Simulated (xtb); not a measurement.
xtb input:

```bash
xtb mol.xyz --gfn 2 --ohess tight --chrg 0 --uhf 0
```
mol.xyz:
```
7

W      0.00750275    -0.02168112    -0.02881450
H     -1.28363966    -0.83674957     1.04808813
H     -0.31105906     1.57955426     0.86091075
H      0.33308568    -1.56666205    -0.88543195
H     -1.26544849     0.42971348    -1.25825945
H      1.24786440    -0.48951767     1.22365306
H      1.28977839     0.81018475    -1.02918579
```

Q: Predict the final energy.

A: -5.77189 Eh (GFN2-xTB).
